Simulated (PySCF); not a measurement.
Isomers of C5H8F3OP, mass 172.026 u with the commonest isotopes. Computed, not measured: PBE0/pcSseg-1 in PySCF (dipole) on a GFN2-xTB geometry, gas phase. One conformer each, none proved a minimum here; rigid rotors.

Question: Order these by rotational constant B, smallest first.
A. `[O:1]=[P@@H:2]1[CH2:3][CH2:4][CH2:5][C@H:6]1[C:7]([F:8])([F:9])[F:10]` with O1–P2–C3–C4 -148°, P2–C3–C4–C5 44°, C3–C4–C5–C6 -46°, C4–C5–C6–C7 -94°
B. `[CH3:1][O:2][CH2:3][P:4]([CH3:5])[C:6]([F:7])=[C:8]([F:9])[F:10]` with C1–O2–C3–P4 -178°, O2–C3–P4–C5 -55°, C3–P4–C6–F7 -136°
C. `[CH3:1][P@@:2]1(=[O:3])[CH2:4][CH2:5][C@H:6]1[C:7]([F:8])([F:9])[F:10]` with C1–P2–C4–C5 93°, P2–C4–C5–C6 16°, C4–C5–C6–C7 -138°, C1–P2–C6–C5 -94°
D. `[CH3:1][CH2:2][C@@H:3]1[C@H:4]([C:5]([F:6])([F:7])[F:8])[P@H:9]1=[O:10]` with C1–C2–C3–C4 -84°
E. `[CH2:1]=[CH:2][CH2:3][P@:4]([CH3:5])(=[O:6])[C:7]([F:8])([F:9])[F:10]` with C1–C2–C3–P4 -121°, C2–C3–P4–C5 70°
F. `C[P@]1(=O)C[C@H](C(F)(F)F)C1`
G. `[CH2:1]=[CH:2][CH2:3][P:4]([CH2:5][OH:6])[C:7]([F:8])([F:9])[F:10]` with C1–C2–C3–P4 116°, C2–C3–P4–C5 -75°, C3–P4–C5–O6 84°, P4–C5–O6–H 68°

Answer: F (718.4 MHz), E (735.6 MHz), G (758.7 MHz), C (899.1 MHz), B (961.2 MHz), A (997.1 MHz), D (1031 MHz).

Question: Order these by out-of-plane moment Σ m c² = (Ia + Ib − Ic)/2, smallest first.
A. `[O:1]=[P@@H:2]1[CH2:3][CH2:4][CH2:5][C@H:6]1[C:7]([F:8])([F:9])[F:10]` with O1–P2–C3–C4 -148°, P2–C3–C4–C5 44°, C3–C4–C5–C6 -46°, C4–C5–C6–C7 -94°
B. `[CH3:1][O:2][CH2:3][P:4]([CH3:5])[C:6]([F:7])=[C:8]([F:9])[F:10]` with C1–O2–C3–P4 -178°, O2–C3–P4–C5 -55°, C3–P4–C6–F7 -136°
C. `[O:1]=[P:2]1([CH2:3][CH2:4][C:5]([F:6])([F:7])[F:8])[CH2:9][CH2:10]1` with O1–P2–C3–C4 47°, P2–C3–C4–C5 67°
D. `[CH2:1]=[CH:2][CH2:3][P@:4]([CH3:5])(=[O:6])[C:7]([F:8])([F:9])[F:10]` with C1–C2–C3–P4 -121°, C2–C3–P4–C5 70°
E. `[CH3:1][CH2:2][C@@H:3]1[C@H:4]([C:5]([F:6])([F:7])[F:8])[P@H:9]1=[O:10]` with C1–C2–C3–C4 -84°
F. `[CH2:1]=[CH:2][CH2:3][P:4]([CH2:5][OH:6])[C:7]([F:8])([F:9])[F:10]` with C1–C2–C3–P4 116°, C2–C3–P4–C5 -75°, C3–P4–C5–O6 84°, P4–C5–O6–H 68°
G. `[CH3:1][P@@:2]1(=[O:3])[CH2:4][CH2:5][C@H:6]1[C:7]([F:8])([F:9])[F:10]` with C1–P2–C4–C5 93°, P2–C4–C5–C6 16°, C4–C5–C6–C7 -138°, C1–P2–C6–C5 -94°
H. `C[P@]1(=O)C[C@H](C(F)(F)F)C1`

Answer: E (64.59 u·Å²), A (72.16 u·Å²), F (76.55 u·Å²), H (92.00 u·Å²), B (95.92 u·Å²), C (99.96 u·Å²), G (107.25 u·Å²), D (118.18 u·Å²).

Question: Order these by radius of gyration √(Σ m r²/M), smallest first.
A. `[CH2:1]=[CH:2][CH2:3][P:4]([CH2:5][OH:6])[C:7]([F:8])([F:9])[F:10]` with C1–C2–C3–P4 116°, C2–C3–P4–C5 -75°, C3–P4–C5–O6 84°, P4–C5–O6–H 68°
B. `[CH3:1][P@@:2]1(=[O:3])[CH2:4][CH2:5][C@H:6]1[C:7]([F:8])([F:9])[F:10]` with C1–P2–C4–C5 93°, P2–C4–C5–C6 16°, C4–C5–C6–C7 -138°, C1–P2–C6–C5 -94°
C. `[CH2:1]=[CH:2][CH2:3][P@:4]([CH3:5])(=[O:6])[C:7]([F:8])([F:9])[F:10]` with C1–C2–C3–P4 -121°, C2–C3–P4–C5 70°
D. `[CH3:1][CH2:2][C@@H:3]1[C@H:4]([C:5]([F:6])([F:7])[F:8])[P@H:9]1=[O:10]` with C1–C2–C3–C4 -84°

Answer: B (2.068 Å), D (2.175 Å), C (2.203 Å), A (2.264 Å).

```csv
SMILES,point group,Ia (u·Å²),Ib (u·Å²),Ic (u·Å²),κ,μa (D),μb (D),μc (D)
C=CC[P@](C)(=O)C(F)(F)F,C1,266.07,686.99,716.71,-0.95,2.53,1.69,2.84
CC[C@@H]1[C@H](C(F)(F)F)[P@H]1=O,C1,388.32,490.05,749.18,0.14,1.42,2.54,0.76
C=CCP(CO)C(F)(F)F,C1,292.59,666.09,805.58,-0.76,1.18,0.49,0.47
O=P1(CCC(F)(F)F)CC1,C1,228.57,671.23,699.87,-0.96,0.38,2.07,3.36
C[P@@]1(=O)CC[C@H]1C(F)(F)F,C1,280.95,562.10,628.55,-0.81,0.19,2.74,2.51
COCP(C)C(F)=C(F)F,C1,399.56,525.76,733.49,-0.05,2.84,1.09,0.12
C[P@]1(=O)C[C@H](C(F)(F)F)C1,Cs,214.08,703.49,733.58,-0.96,1.46,0.85,0.00
O=[P@@H]1CCC[C@H]1C(F)(F)F,C1,295.69,506.86,658.24,-0.51,0.62,4.16,0.42
```

Run times: 8 timed runs behind this (PBE0/pcSseg-1 NMR shielding; inputs of 18 atoms) took 23 s to 2.1 min of wall time each (median 48 s), on one thread of various AMD EPYC and Arm Neoverse processors (where recorded). Some hosts were shared with other jobs.
